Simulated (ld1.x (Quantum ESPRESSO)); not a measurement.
Transferability test, TM potential for Sm (Z = 62)

Sm (Z = 62), norm-conserving Troullier–Martins (Kleinman–Bylander form), made with ld1.x (Quantum ESPRESSO) 7.5 (PBE, scalar-relativistic). Core [Xe], reference 4f6 5d0 6s1 6p0 (charge +1). Waves: 6s (bound): rc 3.55 bohr; 6p (bound, empty): rc 4.20 bohr; 5d (bound, empty): rc 3.30 bohr; 4f (bound): rc 1.20 bohr. Local part: all-electron potential smoothed inside 3.15 bohr (lloc = -2). Core correction: none.

Energies are relative to the spin-unpolarised reference configuration 4f6 5d0 6s1 6p0; without spin polarisation the order of configurations can differ from experiment.

```json
{"valence configuration": "4f6 5d0 6s2 6p0", "charge": "0", "ΔE all-electron (eV)": "-5.946", "error AE − PS (meV)": "+41"}
{"valence configuration": "4f6 5d0 6s0 6p0", "charge": "+2", "ΔE all-electron (eV)": "11.089", "error AE − PS (meV)": "+224"}
{"valence configuration": "4f5 5d0 6s0 6p0", "charge": "+3", "ΔE all-electron (eV)": "34.932", "error AE − PS (meV)": "-1310"}
{"valence configuration": "4f6 5d0 6s1 6p1", "charge": "0", "ΔE all-electron (eV)": "-3.506", "error AE − PS (meV)": "+19"}
{"valence configuration": "4f5 5d1 6s1 6p0", "charge": "+1", "ΔE all-electron (eV)": "3.458", "error AE − PS (meV)": "-875"}
{"valence configuration": "4f4 5d0 6s0 6p0", "charge": "+4", "ΔE all-electron (eV)": "76.915", "error AE − PS (meV)": "-6866"}
{"valence configuration": "4f6 5d0.5 6s1.5 6p0", "charge": "0", "ΔE all-electron (eV)": "-4.967", "error AE − PS (meV)": "+42"}
```

Levels in the configuration 4f6 5d0 6s1 6p1:

```
level  all-electron (eV)  pseudo (eV)
   4f             -3.741       -3.833
   6s             -4.292       -4.311
   6p             -1.784       -1.798
```

These tests converged, but a pseudo level misses the all-electron one widely, so the file describes the atom poorly there or has found another state: 4f5 5d0 6s0 6p0: 4f by 3.5 eV (a node warning on the way); 4f5 5d1 6s1 6p0: 4f by 2.3 eV; 4f4 5d0 6s0 6p0: 4f by 7.7 eV (a node warning on the way).

Run time: the calculation behind this took 2.3 s (wall time) on one thread (processor not recorded).
